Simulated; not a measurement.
Reactions of CH7ClGeO2Si (`C[O][GeH]([Cl])[O][SiH3]`).

Calculated with an electronic-structure code (gas phase, PBE0-D4/def2-TZVP geometries, no zero-point term in ΔE). CBS: MP2 limit from def2 TZ/QZ plus the TZ coupled-cluster correction, frozen cores. This one scheme is used for every species. Functionals use def2-TZVPP. For Ge outer-core shells are correlated without core-valence functions, which leaves a few kJ/mol of doubt a bond. Scalar relativity is left out up to krypton. One conformer a species, not always the lowest.

```csv
reaction,ωB97X-V (kJ/mol)
`C[O][GeH]([Cl])[O][SiH3]` + `[NH2][Al]([NH2])[F]` → `[NH2][Al]([F])[NH][SiH3]` + `C[O][GeH]([OH])[Cl]`,44
`C[O][GeH]([Cl])[O][SiH3]` + `[SiH3][NH][AlH][Cl]` → `[SiH3][N]([SiH3])[AlH][Cl]` + `C[O][GeH]([OH])[Cl]`,47
`C[O][GeH]([Cl])[O][SiH3]` + `F[CH2][ZnH]` → `F[CH]([SiH3])[ZnH]` + `C[O][GeH]([OH])[Cl]`,108
`C[O][GeH]([Cl])[O][SiH3]` + `CCC` → `C[O][GeH2][Cl]` + `CC(C)O[SiH3]`,134
```

Problem. Give the CCSD(T)/CBS values in the same order. (Best estimate.)

Solution. The calculation gave: 45, 46, 109, 139 kJ/mol.

Largest T1 diagnostic: 0.015, for `F[CH]([SiH3])[ZnH]`.

Wall times of runs on species here: PBE0-D4/def2-TZVP vibrational analysis (9 runs), 54 s to 4.1 min each. They ran on 2 to 4 threads of various AMD EPYC, Arm Neoverse and Intel Xeon processors (where recorded), plus one NVIDIA H100 GPU for one of the runs. Some shared hosts and GPUs; development build.
